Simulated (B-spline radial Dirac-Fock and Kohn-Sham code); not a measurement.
# Scattering functions of Cd¹³⁺

System: cadmium as Cd¹³⁺ in the configuration [Ar] 3d10 4s2 4p5.

Calculated with a radial B-spline solver, using Dirac-Fock orbitals of the configuration average with a finite nucleus. f₀ is the Fourier transform of the spherical electron density, S the Waller-Hartree incoherent function, and s = sin θ/λ.

| s (Å⁻¹) | f₀ | S |
| --- | --- | --- |
| 0 | 35.000 | 0.000 |
| 0.06 | 34.786 | 0.221 |
| 0.08 | 34.622 | 0.389 |
| 0.1 | 34.413 | 0.601 |
| 0.13 | 34.021 | 0.992 |
| 0.16 | 33.540 | 1.462 |
| 0.2 | 32.776 | 2.184 |
| 0.25 | 31.660 | 3.194 |
| 0.32 | 29.885 | 4.705 |
| 0.39 | 27.986 | 6.223 |
| 0.5 | 25.028 | 8.478 |
| 0.62 | 22.124 | 10.685 |
| 0.78 | 18.951 | 13.212 |
| 0.98 | 15.851 | 15.805 |
| 1.22 | 12.826 | 18.401 |
| 1.53 | 9.721 | 21.234 |
| 1.92 | 7.196 | 24.069 |
| 2.41 | 5.648 | 26.660 |
| 3.02 | 4.659 | 28.856 |
| 3.79 | 3.619 | 30.687 |
| 4.75 | 2.534 | 32.078 |
| 5.96 | 1.720 | 33.031 |
| 7.47 | 1.278 | 33.678 |

f₀ starts at the number of electrons, 35, and has fallen to half at s ≈ 0.87 Å⁻¹. The sum of ⟨r²⟩ over the electrons is 8.112 bohr².
